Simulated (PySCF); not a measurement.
# How methods differ on the ionisation energy of Hs¹⁰¹⁺

Hs¹⁰¹⁺ [He] 2s2 2p3 [2p1/2^2 2p3/2^1, M_J = 3/2] → Hs¹⁰²⁺ [He] 2s2 2p2 [2p1/2^2, M_J = 0], as a difference of total energies. All numbers are calculated (PySCF 2.14, the two-component X2C-1e Hamiltonian, in an uncontracted even-tempered set (15 s from 120 bohr⁻², ratio 2.4; 14 p from 150 bohr⁻², ratio 2.4; 5 d from 500 bohr⁻², ratio 2.6; 4 f from 740 bohr⁻², ratio 2.6)). Correlated levels: nothing frozen; the 24 highest virtual spinors dropped. "Screened" scales the spin-orbit matrix elements by Boettger's factors to mimic the two-electron term; Breit and QED terms are absent.

```json
{"method": "GHF (spin-free)", "ionisation energy (eV)": "39838.2"}
{"method": "GMP2 (spin-free)", "ionisation energy (eV)": "39839.0"}
{"method": "GHF (screened spin-orbit)", "ionisation energy (eV)": "37584.6"}
{"method": "GMP2 (screened spin-orbit)", "ionisation energy (eV)": "37585.6"}
```

For this ion Breit and QED terms and the two-electron picture change, all absent here, outweigh the correlation shift from GHF to GMP2.

The spin-free rows relax to the high-spin LS determinant and lack the spin-orbit shift.

The labels give the starting determinants; with spin-orbit coupling the two ends relaxed to ⟨J²⟩ = 3.75, ⟨L²⟩ = 2.71, ⟨S²⟩ = 1.48 and ⟨J²⟩ = 0.00, ⟨L²⟩ = 1.33, ⟨S²⟩ = 1.33.

For comparison: 37500 ± 500 eV (theoretical estimate listed by NIST; NIST Atomic Spectra Database, ionization energies).
